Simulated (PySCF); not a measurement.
Compound: WCp(CF3)(CO)3, C₉H₅F₃O₃W (singlet state).
SMILES: `[O+]#[C-]->[W+]1234(<-[C-]#[O+])(<-[C-]#[O+])(<-[cH]5[cH]->1[cH]->2[cH-]->3[cH]->45)[C](F)(F)F`

The closed-shell ground state was solved at several levels (PySCF, density fitting, gas phase). Geometry: PBE0-D3(BJ)/def2-SVP; no solvent, vibrations or thermal averaging. Atoms past krypton carry effective core potentials; spin–orbit coupling is left out.

```tsv
level	basis functions	total energy (Eh)	HOMO (eV)	LUMO (eV)	gap (eV)	dipole (D)
PBE0/pcSseg-1 (def2-TZVP on W)	320	-937.3613	-6.75	-1.88	4.87	5.45
KT2/pcSseg-1 (def2-TZVP on W)	320	-952.0344	-5.85	-2.72	3.13	5.39
```

(1) Estimate the row for B3LYP/def2-SVPD, a basis of 393 functions; the other rows only guide the guess.

(2) Over all these levels, which gives the widest orbital gap and which the narrowest?

(3) How far do the dipole and the HOMO energy spread over the levels?

Answers

(1) Total energy -937.7468 Eh, HOMO -6.65 eV, LUMO -2.23 eV, gap 4.42 eV, dipole 5.65 D.

(2) PBE0/pcSseg-1 (def2-TZVP on W) (global hybrid, 25 % exact exchange) has the widest, 4.87 eV, and KT2/pcSseg-1 (def2-TZVP on W) (GGA) the narrowest, 3.13 eV. The two share the basis. From the narrowest to the widest the HOMO moves by -0.90 eV and the LUMO by +0.84 eV.

(3) The dipole runs from 5.39 to 5.65 D (mean 5.50 D) and the HOMO from -6.75 to -5.85 eV.

Wall times with 21 atoms in the input: PBE0/pcSseg-1 W:def2-TZVP NMR shielding, 2.3 min; KT2/pcSseg-1 W:def2-TZVP NMR shielding, 2.3 min; TDDFT B3LYP/def2-SVPD, 3.6 min. They ran on 2 threads of Intel Xeon Platinum 8259CL. This isn't a like-for-like benchmark. The hosts were shared with other jobs, which can slow a run.
